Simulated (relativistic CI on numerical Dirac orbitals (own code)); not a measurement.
Forbidden lines of Fl95+

Computed by Dirac-Coulomb-Breit CI, orbitals from a KLI potential per configuration, model QED, unscaled Slater integrals (own radial code, finite nucleus).

CI space (outside the closed core [Ne]): 3s2 3p6 3d, 3s2 3p5 3d2, 3s 3p6 3d2, 3s2 3p6 4s, 3s2 3p6 4p, 3s2 3p6 4d, 3s2 3p5 3d 4s, 3s2 3p6 4f, 3s2 3p5 3d 4p, 3s2 3p5 3d 4d, 3s2 3p6 5s, 3s2 3p5 3d 4f, 3s 3p6 3d 4s, 3s2 3p6 5p, 3s2 3p6 5d, 3s2 3p6 5f, 3s2 3p6 5g, 3s 3p6 3d 4p, 3s 3p6 4s2, 3s2 3p5 3d 5s, 3s2 3p6 6s, 3p6 3d3, 3p5 3d4, 3p5 3d3 4s, 3p6 3d2 4s, 3p5 3d2 4s2. Double excitations out of closed p, d and f shells are left out; levels of such configurations are missing from the list, as are those of other unlisted configurations, and high levels can miss mixing partners. These lack a partner that the ground configuration has and come out too high: 3s2 3p5 3d 4p, 3s2 3p5 3d 4d, 3s2 3p5 3d 4f, 3s2 3p5 3d 5s.

```tsv
λ vac (Å)	Lower	Upper	Type	A (s⁻¹)	gf	Branching (%)
2.3114	3s2 3p6 3d 2D_3/2 [1]	3s2 3p6 4s 2S_1/2 [64]	E2	4.14e+11	6.63e-04	4.9
2.3185	3s2 3p5 3d2 4F°_5/2 [4]	3s2 3p5 3d 4s 2F°_7/2 [68]	E2	1.04e+11	6.69e-04	11.5
2.3186	3s2 3p5 3d2 2G°_7/2 [5]	3s2 3p5 3d 4s 2F°_7/2 [68]	E2	1.87e+11	1.21e-03	20.7
2.5851	3s2 3p6 3d 2D_5/2 [7]	3s2 3p6 4s 2S_1/2 [64]	E2	4.21e+11	8.43e-04	5.0
2.5922	3s2 3p5 3d2 2H°_11/2 [11]	3s2 3p5 3d 4s 2F°_7/2 [68]	E2	2.52e+11	2.03e-03	27.8
3.8211	3s2 3p5 3d2 4G°_11/2 [23]	3s2 3p5 3d2 2G°_9/2 [55]	M1	1.51e+11	3.32e-03	47.4
3.8236	3s2 3p5 3d2 2D°_5/2 [24]	3s2 3p5 3d2 2F°_5/2 [57]	M1	4.54e+10	5.97e-04	13.9
3.8315	3s2 3p5 3d2 2D°_5/2 [24]	3s2 3p5 3d2 2P°_3/2 [56]	M1	5.96e+10	5.25e-04	18.0
3.8351	3s2 3p5 3d2 2F°_7/2 [26]	3s2 3p5 3d2 2F°_5/2 [57]	M1	1.47e+11	1.94e-03	44.9
3.8353	3s2 3p5 3d2 4G°_11/2 [23]	3s2 3p5 3d2 4D°_7/2 [54]	E2	3.68e+10	6.50e-04	9.1
3.8379	3s2 3p5 3d2 2H°_11/2 [11]	3s2 3p5 3d2 2H°_9/2 [42]	E2	1.20e+10	2.66e-04	3.8
3.8379	3s2 3p5 3d2 2H°_11/2 [11]	3s2 3p5 3d2 2H°_9/2 [42]	M1	1.50e+11	3.32e-03	47.8
3.8442	3s2 3p5 3d2 4F°_9/2 [25]	3s2 3p5 3d2 2G°_9/2 [55]	M1	7.42e+10	1.64e-03	23.2
3.8450	3s2 3p5 3d2 4G°_9/2 [9]	3s2 3p5 3d2 4G°_7/2 [38]	M1	1.27e+11	2.25e-03	14.2
3.8530	3s2 3p5 3d2 2P°_3/2 [29]	3s2 3p5 3d2 2P°_1/2 [58]	M1	1.34e+11	5.98e-04	29.4
3.8551	3s2 3p5 3d2 4F°_7/2 [10]	3s2 3p5 3d2 4G°_7/2 [38]	M1	3.94e+10	7.02e-04	4.4
3.8562	3s2 3p5 3d2 2D°_5/2 [24]	3s2 3p5 3d2 4D°_7/2 [54]	M1	3.05e+10	5.43e-04	7.5
3.8586	3s2 3p5 3d2 4F°_9/2 [25]	3s2 3p5 3d2 4D°_7/2 [54]	M1	6.36e+10	1.14e-03	15.7
3.8602	3s2 3p5 3d2 2P°_1/2 [27]	3s2 3p5 3d2 2P°_3/2 [56]	M1	6.24e+10	5.58e-04	18.9
3.8688	3s2 3p5 3d2 2G°_7/2 [16]	3s2 3p5 3d2 2H°_9/2 [42]	M1	1.74e+10	3.90e-04	5.5
3.8711	3s2 3p5 3d2 2G°_7/2 [14]	3s2 3p5 3d2 4G°_7/2 [38]	M1	3.36e+10	6.05e-04	3.8
3.8768	3s2 3p5 3d2 2G°_9/2 [18]	3s2 3p5 3d2 2H°_9/2 [42]	E2	1.70e+10	3.83e-04	5.4
3.8768	3s2 3p5 3d2 2G°_9/2 [18]	3s2 3p5 3d2 2H°_9/2 [42]	M1	7.21e+10	1.62e-03	22.9
3.8769	3s2 3p5 3d2 2P°_3/2 [31]	3s2 3p5 3d2 2P°_1/2 [58]	M1	1.16e+11	5.24e-04	25.4
3.8821	3s2 3p5 3d2 4D°_5/2 [17]	3s2 3p5 3d2 4D°_3/2 [40]	M1	1.07e+11	9.64e-04	3.7
3.8839	3s2 3p5 3d2 4S°_3/2 [19]	3s2 3p5 3d2 4P°_1/2 [41]	M1	1.12e+11	5.04e-04	35.2
3.8982	3s2 3p5 3d2 2F°_7/2 [28]	3s2 3p5 3d2 2G°_9/2 [55]	M1	2.25e+10	5.13e-04	7.0
3.9129	3s2 3p5 3d2 2F°_7/2 [28]	3s2 3p5 3d2 4D°_7/2 [54]	M1	8.03e+10	1.48e-03	19.8
3.9576	3s2 3p5 3d2 2D°_5/2 [30]	3s2 3p5 3d2 4D°_7/2 [54]	M1	6.31e+10	1.18e-03	15.5
3.9594	3s2 3p5 3d2 2F°_5/2 [21]	3s2 3p5 3d2 4G°_7/2 [38]	M1	2.46e+10	4.63e-04	2.8
```

Terms are leading LS components. Brackets give the number of a level in order of energy, since labels repeat. The list gives strong lines, with weight on those to low levels, among the lowest 400 of 905 levels, so that lines to higher ones, which can be the strongest, are missing. Levels whose partners in the same complex of configurations lie outside the list can be far off, and so can their lines. Rates are taken at the computed energies, electric ones in the length gauge.

At this charge energies of transitions that change n are usually good to better than 1 %, and those within a shell (Δn = 0) to a few per cent.

LS names give the leading component of a level, which can be under half, so a name can repeat, a term be missing and a line seem to break the LS rules.

Time and hardware: the calculation behind this took 1.7 s of wall time on one thread of Arm Neoverse V2. The host was shared with other jobs.
